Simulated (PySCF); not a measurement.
**Excitation energy of Rn⁺ by level of theory**

Rn⁺ [Xe] 4f14 5d10 6s2 6p5 (2P) → Rn⁺ [Xe] 4f14 5d10 6s1 6p5 7s1 (4P), as a difference of total energies. Computed with PySCF 2.14 in aug-cc-pwCVDZ-PP with ECP60MDF, with scalar relativity through the core potential. Correlated levels: valence: 5s2 5p6 5d10 frozen; valence and next inner shell: nothing frozen outside the core potential. The calculations carry no spin-orbit coupling.

```tsv
method	excitation energy (eV)
UHF	26.330
LDA	25.711
PBE	25.415
PBE0	25.894
r2SCAN	25.943
HSE06	25.846
LC-wPBE	26.436
BP86	25.489
TPSS	25.650
MP2 (valence)	26.499
SCS-MP2 (valence)	26.646
MP2 (valence and next inner shell)	26.373
SCS-MP2 (valence and next inner shell)	26.505
```

Task: How much does correlation contribute at MP2 (valence and next inner shell)?

Result: 26.373 − (26.330) = 0.043 eV, measured against UHF.

The upper state lies above the first ionisation limit, where it may autoionise and the basis confines it. A Rydberg-like electron needs more diffuse functions than a valence basis has.

The promoted electron is Rydberg-like, and one or two diffuse shells describe it only roughly, which tends to raise the upper state.
